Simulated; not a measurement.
C2H8SSi can be A, `CSC[SiH3]`, or B, `CC([SiH3])S`.

Computed with an electronic-structure code on PBE0-D4/def2-TZVP structures; ΔE is electronic, products minus reactants. CCSD(T)/CBS is the MP2 limit (def2-TZVPP, def2-QZVPP) plus CCSD(T) − MP2 in def2-TZVPP, frozen cores. DFT in def2-TZVPP. B3LYP here is the variant with VWN-RPA as its local correlation; programs differ in this. One conformer a species, not always the lowest.

Q: Which is lower in electronic energy at CCSD(T)/CBS, and by how much? (An estimate is asked.)

A: the program gave: B, by 1.2 kcal/mol.

Q: Give E(B) − E(A) in kcal/mol with CCSD(T)/def2-SVP, HF/def2-TZVPP, CCSD(T)/def2-TZVPP, ωB97M-V, B3LYP, CCSD/def2-TZVPP, MP2/def2-TZVPP. (Best estimate.)

A: Computed: CCSD(T)/def2-SVP -4.9, HF/def2-TZVPP 0.3, CCSD(T)/def2-TZVPP -1.7, ωB97M-V -1.0, B3LYP 0.2, CCSD/def2-TZVPP -1.5, MP2/def2-TZVPP -1.5. The order is the other way round with HF/def2-TZVPP, B3LYP.

Q: Does the order hold for the free energy at 298.15 K (harmonic terms from PBE0-D4)? (An estimate is asked.)

A: Computed: Yes: G(B) − G(A) = -1.0 kcal/mol, for one conformer each. Modes under 60 cm⁻¹, often nearly free rotors, make the harmonic entropy too high.

Largest T1 diagnostic: 0.011.

Leaving LDA and LC-ωPBE aside and taking each functional with its dispersion term where it has one, the values, not all of them listed here, spread over 0.6 kcal/mol, from ωB97M-V to B2PLYP. LDA lies −2.0 kcal/mol from PBE without D4. At CCSD(T), def2-SVP lies −3.8 kcal/mol from the extrapolated value and def2-TZVPP −0.5 kcal/mol.

Wall-clock times of runs on species here (12 atoms): LC-wPBE/def2-TZVPP single point (2 runs), 2.6 s each; B97M-V/def2-TZVPP single point (2 runs), 9 to 9.5 s each; PBE0-D4/def2-TZVP relaxation (2 runs), 16 to 23 s each; PBE0-D4/def2-TZVP vibrational analysis (2 runs), 2.2 to 2.3 min each. They ran on 4 threads of Arm Neoverse V2. The hosts were shared, so the times are rough. The program was a development build.
